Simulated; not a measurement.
Geometry (Å), basis def2-TZVPD:
```xyz
3

Ge    -0.01105    -0.02429     0.76784
Br     1.09411    -1.62549    -0.38711
Br    -1.08401     1.64769    -0.31491
```

Output of a run of the program:

```
WARN dft: RAYON_NUM_THREADS=1 ignored (pool sized by the plan → 1); use --threads N
Functional definition: r2SCAN0
integrals: 0.17 GiB planned
1074 factors; integrals over basis functions are off by at most 1.1e-3 eV
mean field: 1.75 GiB planned
mean field evaluation 1: about -196599.8106 eV, gradient 1.9e1 eV
mean field evaluation 2: about -196596.2277 eV, gradient 3.5e1 eV
mean field evaluation 4: about -196602.0218 eV, gradient 1.4e0 eV
mean field evaluation 8: about -196602.0871 eV, gradient 5.0e-2 eV
mean field evaluation 16: about -196602.0871 eV, gradient 2.1e-4 eV
mean field -196602.08713198 eV, -7224.9934404195 hartree, gradient 3.8e-5 eV, S^2 0.762786; 0 other end points of the search recorded, 0 dependent functions left out
the calculation of the forces begins
reference -196602.08714248 eV, -7224.9934408051 hartree; 51, 50 occupied and 117, 118 virtual orbitals, 1074 factors
Total energy: -196602.08714248 eV, -7224.9934408051 hartree
Atom 0 at    -0.011047    -0.024289     0.767842 Å, force     0.009892     0.021748    -0.687515 eV/Å
Atom 1 at     1.094112    -1.625486    -0.387115 Å, force    -0.328939     0.476008     0.354498 eV/Å
Atom 2 at    -1.084012     1.647693    -0.314912 Å, force     0.319048    -0.497756     0.333018 eV/Å
Dipole moment:    -0.005080    -0.011169     0.353066 e Å
```

Question: Write an input that produces this run.

Answer: This is not unique; one that fits is 
Input:
```yaml
crystal:
  periodic: [false, false, false]
  atoms:
    - {symbol: Ge, position_ang: [-0.01104719, -0.02428911, 0.76784213]}
    - {symbol: Br, position_ang: [1.09411213, -1.62548576, -0.38711500]}
    - {symbol: Br, position_ang: [-1.08401184, 1.64769295, -0.31491209]}
basis:
  gaussian:
    orbitals: def2-TZVPD
hamiltonian:
  xc: {name: r2SCAN0}
total_charge: 1
magnetization: {spin_polarized: true, initial_magnetization: 1}
output: {forces: true}
```
